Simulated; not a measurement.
Reactions of `[O]=[Mo]([OH])([F])([Cl])[Cl]`.

Computed with an electronic-structure code on PBE0-D4/def2-TZVP structures; ΔE is electronic, products minus reactants. CCSD(T)/CBS adds triple-zeta CCSD(T) − MP2 to the extrapolated MP2 energy (def2 sets, frozen cores). This one scheme is used for every species. def2 core potentials past Kr. For Br, Mo, Zr outer-core shells are correlated without core-valence functions, which leaves a few kJ/mol of doubt a bond. Scalar relativity is left out up to krypton. One conformer a species, not always the lowest.

(1) Order these by ΔE at CCSD(T)/CBS, lowest first. (An estimate is asked.)
A. `[O]=[Mo]([OH])([F])([Cl])[Cl]` + `OCS` → `[O]=[Mo]([OH])([OH])([Cl])[Cl]` + `FCS`
B. `[O]=[Mo]([OH])([F])([Cl])[Cl]` + `CC(C)(C)Cl` → `[O]=[Mo]([F])([Cl])([Cl])[Cl]` + tert-butanol
C. `[O]=[Mo]([OH])([F])([Cl])[Cl]` + `C#[C][Zr]([OH])([F])[Cl]` → `[O]=[Mo]([F])([F])([Cl])[Cl]` + `C#[C][Zr]([OH])([OH])[Cl]`
D. `[O]=[Mo]([OH])([F])([Cl])[Cl]` + `C[O][Al]([OH])[Br]` → `C[O][Mo](=[O])([OH])([Cl])[Cl]` + `[OH][Al]([F])[Br]`
E. `[O]=[Mo]([OH])([F])([Cl])[Cl]` + `F[Si]F` → `[O]=[Mo]([OH])([F])([F])[Cl]` + `F[Si]Cl`

Largest T1 diagnostic: 0.024, for `[O]=[Mo]([OH])([OH])([Cl])[Cl]`.

Results:

(1) D (-79.2 kJ/mol), A (-7.8 kJ/mol), B (+9.9 kJ/mol), C (+24.4 kJ/mol), E (+43.1 kJ/mol).

Wall-clock times of runs on species here: PBE0-D4/def2-TZVP vibrational analysis (13 runs), 4.3 s to 2.8 min each. They ran on 2 to 4 threads of various AMD EPYC, Arm Neoverse and Intel Xeon processors (where recorded), plus one NVIDIA H100 GPU for one of the runs. Some shared hosts and GPUs; development build.
